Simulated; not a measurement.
```yaml
crystal:
  periodic: [false, false, false]
  atoms:
    - {symbol: C, position_ang: [1.816751, 0.085504, -1.252253]}
    - {symbol: C, position_ang: [1.262677, -0.102002, 0.151269]}
    - {symbol: N, position_ang: [-0.170615, -0.301900, 0.194103]}
    - {symbol: C, position_ang: [-0.642626, -1.555938, -0.355028]}
    - {symbol: Zr, position_ang: [-1.642959, 0.827806, 0.910349]}
    - {symbol: O, position_ang: [-0.823221, 2.406173, 1.585651]}
    - {symbol: Cl, position_ang: [-3.137567, 1.269818, -0.879836]}
    - {symbol: Cl, position_ang: [-2.744624, -0.420621, 2.602700]}
    - {symbol: H, position_ang: [1.654073, -0.796323, -1.874910]}
    - {symbol: H, position_ang: [2.893492, 0.265059, -1.210491]}
    - {symbol: H, position_ang: [1.344370, 0.939777, -1.742120]}
    - {symbol: H, position_ang: [1.759381, -0.956785, 0.633188]}
    - {symbol: H, position_ang: [1.499806, 0.778635, 0.754691]}
    - {symbol: H, position_ang: [-1.728751, -1.654839, -0.222537]}
    - {symbol: H, position_ang: [-0.451562, -1.640296, -1.430273]}
    - {symbol: H, position_ang: [-0.182720, -2.411211, 0.156130]}
    - {symbol: H, position_ang: [-0.705894, 3.267141, 1.979367]}
basis:
  gaussian: {orbitals: def2-TZVPP, fitting: {mean_field: def2-universal-jkfit}, nuclear_model: gaussian}
total_charge: 3
magnetization: {spin_polarized: true, initial_magnetization: 1}
hamiltonian: {xc: {name: PBEsol}, dispersion: d3bjatm}
```

```sh
$ dft run in.yaml --threads 4 --pin off --events-out ev --progress --plain --max-ram 46080MiB --backend cuda --devices 0, --max-vram 37GiB
```

Shortened log:

```
Functional definition: PBEsol
1052 factors; integrals over basis functions are off by at most 1.4e0 eV
mean field evaluation 1: about -32915.9883 eV, gradient 1.3e2 eV
mean field evaluation 2: about -30660.2431 eV, gradient 5.2e2 eV
mean field evaluation 4: about -32846.9102 eV, gradient 1.4e2 eV
mean field evaluation 8: about -33005.0688 eV, gradient 3.3e0 eV
mean field evaluation 16: about -33005.5740 eV, gradient 6.0e-1 eV
mean field evaluation 32: about -33005.6152 eV, gradient 6.8e-3 eV
mean field evaluation 160: about -33005.6130 eV, gradient 3.2e-2 eV
mean field -33005.61518300 eV, -1212.9339859658 hartree, gradient 2.6e-6 eV, S^2 0.887008; 10 other end points of the search recorded, 0 dependent functions left out
reference -33005.61524447 eV, -1212.9339882247 hartree; 43, 42 occupied and 378, 379 virtual orbitals, 1052 factors
Total energy: -33005.85551845 eV, -1212.9428181307 hartree
```

In this input the charge is far from anything that the molecule holds. The calculation finished and met its thresholds. The result belongs to that input, not to the molecule as meant.
